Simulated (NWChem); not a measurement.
System: Al$_{2}$H$_{6}$O$_{2}$; SMILES of its parts [OH][AlH2].[AlH2][OH]

```xyz
10

Al     0.0000    -1.4265     0.0000
Al     0.0000     1.4265     0.0000
O      1.2295     0.0000     0.0797
H      2.0079     0.0000    -0.4951
H     -0.2036    -2.1867     1.3796
H      0.2036    -2.1867    -1.3796
O     -1.2295     0.0000    -0.0797
H     -2.0079     0.0000     0.4951
H     -0.2036     2.1867     1.3796
H      0.2036     2.1867    -1.3796
```
Atoms are numbered in this order, from 1.

Program: NWChem. Medium grid unless said otherwise, to which SCAN and Minnesota functionals are sensitive. Coordinates come from a B3LYP/6-31G* (spherical d) optimisation. Hybrids' shares of exact exchange are those that their runs print; pure functionals count as 0. The functionals differ in more than this share.

```csv
row,share of exact exchange,highest occupied level (eV)
PBE/def2-SVP,0.00,-6.53
M06-L/def2-SVP,0.00,-6.91
B3LYP/def2-SVP,0.20,-7.66
B3PW91/def2-SVP,0.20,-7.66
B97-2/def2-SVP,0.21,-7.64
M06/def2-SVP,0.27,-7.88
MPW1K/def2-SVP,0.43,-8.87
Hartree-Fock/def2-SVP,1.00,withheld
```

Question: Fit a straight line of the last column on the one before it, predict the withheld value, and compare with the run.

Answer: 
1. Means of the 7 shown rows: x = 0.187, y = -7.593. Slope Σ(x − x̄)(y − ȳ)/Σ(x − x̄)² = -0.6635/0.1367 = -4.852; intercept -6.685.
2. The shown rows scatter about the line by 0.121 (root mean square); the largest residual is -0.23, at M06-L/def2-SVP.
3. At x = 1.00 (Hartree-Fock/def2-SVP; beyond the shown range) the line gives -11.54.
4. The run gives -11.16, +0.38 from the line, 3.2 times the scatter.
